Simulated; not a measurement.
Consider the ligand exchange at the Si–S bond: `BCS[SiH](F)Cl` + `[NH2][GeH3]` → `F[SiH](Cl)[NH][GeH3]` + `BCS`.

Gas-phase electronic energies from the program, PBE0-D4/def2-TZVP geometries. CBS: MP2 limit from def2 TZ/QZ plus the TZ coupled-cluster correction, frozen cores. DFT in def2-TZVPP. For Ge outer-core shells are correlated without core-valence functions, which leaves a few kJ/mol of doubt a bond. Scalar relativity is left out up to krypton. One conformer a species, not always the lowest. Close contacts that the SMILES don't draw, and that count in the energies: S···B 2.11 Å in `BCS[SiH](F)Cl`.

```tsv
level	ΔE (kcal/mol)
ωB97X-V	-0.6
HF/def2-TZVPP	-12.6
CCSD(T)/def2-TZVPP	0.2
CCSD/CBS(def2)	-1.8
```

(1) What does CCSD(T)/CBS give? (An estimate is asked.)

Largest T1 diagnostic among the species: 0.012.

## Answers

(1) Computed: +0.9 kcal/mol. The listed levels differ from it by -1.5, -13.5, -0.7, -2.7 kcal/mol.

In def2-TZVPP, CCSD(T) changes the Hartree–Fock value by +12.8 kcal/mol (the triples alone add +2.7 kcal/mol) and MP2 changes it by +15.3 kcal/mol. From PBE to PBE0 (25 % exact exchange), in def2-TZVPP and without D4, ΔE moves by −2.5 kcal/mol.

CCSD(T)/CBS has its own doubt, a few kJ/mol and more with outer-core shells, so smaller differences from it don't rank the levels.

Wall times of runs on species here (7 to 11 atoms): PBE0-D4/def2-TZVPP single point (4 runs), 1.4 to 13 s each; wB97X-V/def2-TZVPP single point (4 runs), 4.2 to 13 s each; PBE0-D4/def2-TZVP relaxation (4 runs), 9 to 80 s each; CCSD(T)/def2-TZVPP single point (4 runs), 19 s to 6.4 min each. They ran on 2 to 4 threads of Arm Neoverse V1 (where recorded). Some hosts were shared, so the times are rough. The program was a development build.
